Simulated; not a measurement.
**The atomisation energy (no zero-point term) down a group: B to Ga**

Gas-phase molecules, one atom swapped for its congeners: C3H10BN `BNC(C)C`; C3H10AlN `CC(C)[NH][AlH2]`; C3H10GaN `CC(C)[NH][GaH2]`. All are singlets with charge 0.

Shapes, held fixed at every level: PBE0-D4/def2-TZVP. Flexible molecules stand in one conformer, not always the lowest. Programs: an electronic-structure code. Values in eV.

How should the atomisation energy change along the series?

At MP2/def2-TZVPP the atomisation energy falls at every step, from 59.10 to 54.51 eV. Every level shows the same order. Relativity is left out for Ga. Outer-core shells of Ga are correlated in most correlated rows, in sets that cover them unevenly. Spin-orbit coupling, which grows down the group, is left out (summed over each molecule's free atoms 0.01, 0.02, 0.08 eV).

```json
{"level": "HF/def2-SVP", "C3H10BN": "45.89", "C3H10AlN": "42.42", "C3H10GaN": "41.15"}
{"level": "HF/def2-TZVPP", "C3H10BN": "45.17", "C3H10AlN": "41.86", "C3H10GaN": "40.55"}
{"level": "BHLYP-D4/def2-TZVPP", "C3H10BN": "58.92", "C3H10AlN": "55.26", "C3H10GaN": "54.02"}
{"level": "wB97M-V/def2-TZVPP", "C3H10BN": "60.23", "C3H10AlN": "56.55", "C3H10GaN": "55.33"}
{"level": "MP2/def2-SVP", "C3H10BN": "57.84", "C3H10AlN": "54.01", "C3H10GaN": "53.02"}
{"level": "MP2/def2-TZVPP", "C3H10BN": "59.10", "C3H10AlN": "55.46", "C3H10GaN": "54.51"}
```

Timing: 12 timed runs behind this (inputs of 15 atoms) took 2.8 s to 17 min of wall time each (median 10 s), on 4 threads of various Arm Neoverse and Intel Xeon processors. For example: BHLYP-D4/def2-TZVPP single point (3 runs), 2.8 to 4.3 s each; MP2/def2-TZVPP single point, 6.5 s; wB97M-V/def2-TZVPP single point (3 runs), 11 to 16 s each. This isn't a like-for-like benchmark. The hosts were shared with other jobs. The program was a development build.
